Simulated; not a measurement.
All-electron atom: the caesium ion Cs3+ in [Kr] 4d10 5s2 5p4.

Method: scalar-relativistic Kohn-Sham, PBE, spin-polarised, spherical densities, finite nucleus; open shells are filled with parallel spins first (spin-orbit coupling, left out, can overturn this in heavy ions); Fermi nuclear charge, rms radius 4.8041 fm; computed with a radial shooting solver on a logarithmic mesh with Libxc functionals.

Energy parts (hartree):
| part | energy |
|---|---|
| total | -7784.4034 |
| kinetic | 8201.2853 |
| electron-nucleus | -18781.2149 |
| Hartree | 2986.6311 |
| exchange-correlation | -191.1049 |

Orbitals (lengths in bohr, moments of r in powers of bohr):
| orbital | occ. | eigenvalue (hartree) | <r^4> | <1/r> | <r> |
|---|---|---|---|---|---|
| 1s up | 1 | -1316.625 | 2.246e-06 | 59.39 | 0.02611 |
| 1s down | 1 | -1316.621 | 2.246e-06 | 59.39 | 0.02611 |
| 2s up | 1 | -207.4629 | 0.0003778 | 13.64 | 0.1121 |
| 2s down | 1 | -207.4610 | 0.0003777 | 13.64 | 0.1121 |
| 2p up | 3 | -186.2275 | 0.0002743 | 13.00 | 0.09821 |
| 2p down | 3 | -186.2242 | 0.0002743 | 13.00 | 0.09821 |
| 3s up | 1 | -44.00377 | 0.01584 | 4.917 | 0.2990 |
| 3s down | 1 | -44.00045 | 0.01583 | 4.917 | 0.2990 |
| 3p up | 3 | -37.16893 | 0.01658 | 4.668 | 0.2970 |
| 3p down | 3 | -37.16513 | 0.01658 | 4.668 | 0.2970 |
| 3d up | 5 | -27.13500 | 0.01417 | 4.423 | 0.2735 |
| 3d down | 5 | -27.13134 | 0.01416 | 4.423 | 0.2735 |
| 4s up | 1 | -9.18975 | 0.4331 | 2.018 | 0.6944 |
| 4s down | 1 | -9.18202 | 0.4323 | 2.018 | 0.6944 |
| 4p up | 3 | -7.00327 | 0.5819 | 1.856 | 0.7389 |
| 4p down | 3 | -6.99530 | 0.5791 | 1.856 | 0.7386 |
| 4d up | 5 | -3.81944 | 1.092 | 1.586 | 0.8349 |
| 4d down | 5 | -3.80808 | 1.071 | 1.590 | 0.8324 |
| 5s up | 1 | -2.01312 | 14.16 | 0.7840 | 1.673 |
| 5s down | 1 | -1.94854 | 14.20 | 0.7886 | 1.669 |
| 5p up | 3 | -1.48252 | 24.79 | 0.6778 | 1.911 |
| 5p down | 1 | -1.41563 | 25.71 | 0.6765 | 1.921 |

The highest occupied level is 5p down at -38.521 eV. The density falls to 0.001 e/bohr^3 at r = 3.60 bohr. The electron density at the nucleus is 3.065e+05 e/bohr^3 (large components only). Spin moment in Bohr magnetons: 2. For comparison, the ionisation energy in NIST's Atomic Spectra Database is 43 eV (theoretical). In exact Kohn-Sham theory the highest level is minus the ionisation energy, but local and semilocal functionals leave it too shallow, through self-interaction and a potential that decays too fast; potentials with the right tail come closer. Summed over all electrons, <r^2> = 37.42 bohr^2, which gives a Langevin (diamagnetic) susceptibility term of -29.6 x 10^-6 cm^3/mol. The spin density at the nucleus is -2.200 e/bohr^3 (1s -0.514, 2s 0.134, 3s 0.103, 4s 0.361, 5s -2.284).

Cost: the run behind this took 0.2 s (wall time) on one thread (processor not recorded).
